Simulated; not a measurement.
Results of a calculation; reference values are marked as such.
Ts, configuration [Rn] 5f14 6d8 7s2 7p5 7d2 (a chosen configuration; the ground configuration is not known). Code: a radial shooting solver on a logarithmic mesh with Libxc functionals. Model: scalar-relativistic Kohn-Sham, BLYP, spin-unpolarised, spherical densities, point nucleus.

Unscreened Slater integrals over Kohn-Sham orbitals (eV).

| integral | value |
|---|---|
| F0(7d,7d) | 4.6451 |
| F2(7d,7d) | 2.3303 |
| F4(7d,7d) | 1.5021 |
| F0(7d,7p) | 5.9073 |
| F2(7d,7p) | 2.1947 |
| G1(7d,7p) | 1.8486 |
| G3(7d,7p) | 1.1655 |
| F0(7d,7s) | 6.1099 |
| G2(7d,7s) | 0.37044 |
| F0(7d,6d) | 6.2146 |
| F2(7d,6d) | 1.0157 |
| F4(7d,6d) | 0.38060 |
| G0(7d,6d) | 0.14664 |
| G2(7d,6d) | 0.19696 |
| G4(7d,6d) | 0.16837 |
| F0(7p,7p) | 9.8622 |
| F2(7p,7p) | 5.4176 |
| F0(7p,7s) | 11.237 |
| G1(7p,7s) | 5.4234 |
| F0(7p,6d) | 11.904 |
| F2(7p,6d) | 4.3297 |
| G1(7p,6d) | 1.6502 |
| G3(7p,6d) | 1.4261 |
| F0(7s,7s) | 13.898 |
| F0(7s,6d) | 15.553 |
| G2(7s,6d) | 5.1793 |
| F0(6d,6d) | 18.737 |
| F2(6d,6d) | 10.166 |
| F4(6d,6d) | 6.9452 |

Derived for the open shells (J is the average intra-shell exchange parameter used in DFT+U). 6d: Racah B = F2/49 - 5 F4/441 = 0.1287 eV, C = 35 F4/441 = 0.5512 eV, C/B = 4.28, F4/F2 = 0.683, J = (F2 + F4)/14 = 1.222 eV. 7p: J = F2/5 = 1.084 eV. 7d: Racah B = F2/49 - 5 F4/441 = 0.03053 eV, C = 35 F4/441 = 0.1192 eV, C/B = 3.91, F4/F2 = 0.645, J = (F2 + F4)/14 = 0.2737 eV.

Timing: the run behind this took 0.3 s (wall time) on one thread of Arm Neoverse N1. The host was shared with other jobs.
